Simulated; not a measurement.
Reaction (formal exchange of groups at the Se–C bond): `[SeH]C1CO1` + `F[SiH](F)[SeH]` → `F[Si](F)([SeH])[SeH]` + `C1CO1`

Calculated with an electronic-structure code (gas phase, PBE0-D4/def2-TZVP geometries, no zero-point term in ΔE). CCSD(T)/CBS adds triple-zeta CCSD(T) − MP2 to the extrapolated MP2 energy (def2 sets, frozen cores). DFT in def2-TZVPP. B3LYP here is the variant with VWN-RPA as its local correlation; programs differ in this. For Se outer-core shells are correlated without core-valence functions, which leaves a few kJ/mol of doubt a bond. Scalar relativity is left out up to krypton. One conformer a species, not always the lowest.

`[SeH]C1CO1`:

```xyz
8

Se    0.188    1.000    1.700
C     0.519    0.040    0.047
C    -0.533   -0.735   -0.600
O     0.480   -1.353    0.187
H    -0.006    2.292    1.027
H     1.351    0.429   -0.534
H    -0.471   -0.938   -1.666
H    -1.526   -0.735   -0.160
```

`F[SiH](F)[SeH]`:

Z-matrix (Å, degrees):
```
Si
F 1 1.585
Se 1 2.247 2 111.4
F 1 1.585 2 105.4 3 120.9
H 1 1.472 2 109.5 3 -121.3
H 3 1.470 1 91.5 2 58.6
```

`F[Si](F)([SeH])[SeH]`:

```xyz
7

F     1.856    0.007    0.854
Si    0.403    0.381    0.344
F     0.120    1.862    0.834
Se    0.263    0.510   -1.896
Se   -0.929   -1.140    1.328
H     0.374   -0.949   -2.018
H    -2.087   -0.671    0.555
```

`C1CO1`:

Z-matrix (Å, degrees):
```
C
O 1 1.416
C 1 1.458 2 59.0
H 1 1.087 2 115.3 3 110.5
H 1 1.087 2 115.3 3 -110.5
H 3 1.087 1 119.5 2 -103.5
H 3 1.087 1 119.5 2 103.5
```

```tsv
level	ΔE (kJ/mol)
ωB97M-V	-109.6
B3LYP	-103.9
r2SCAN0	-114.2
HF/CBS(def2)	-106.5
```

Task: What does CCSD(T)/CBS give? (Best estimate.)

Result: The calculation gave: -110.1 kJ/mol. The listed levels differ from it by 0.5, 6.2, -4.1, 3.6 kJ/mol.

Largest T1 diagnostic among the species: 0.011.

At CCSD(T), def2-SVP lies +9.5 kJ/mol from the extrapolated value and def2-TZVPP +6.5 kJ/mol. From BLYP to BHLYP (50 % exact exchange), in def2-TZVPP and without D4, ΔE moves by −8.3 kJ/mol.

CCSD(T)/CBS has its own doubt, a few kJ/mol and more with outer-core shells, so smaller differences from it don't rank the levels.

Wall-clock times of runs on species here (6 to 8 atoms): PBE0-D4/def2-TZVPP single point (4 runs), 1.4 to 3.7 s each; CCSD(T)/def2-SVP single point (4 runs), 0.55 to 8 s each; B97M-V/def2-TZVPP single point (4 runs), 2.4 to 10 s each; PBE0-D4/def2-TZVP relaxation (4 runs), 6.5 to 32 s each; CCSD(T)/def2-TZVPP single point (4 runs), 5.5 s to 2.2 min each; PBE0-D4/def2-TZVP vibrational analysis (4 runs), 15 s to 2.3 min each. They ran on 2 to 4 threads of AMD EPYC 9R45 or Intel Xeon Platinum 8175M (where recorded). Some hosts were shared, so the times are rough. The program was a development build.
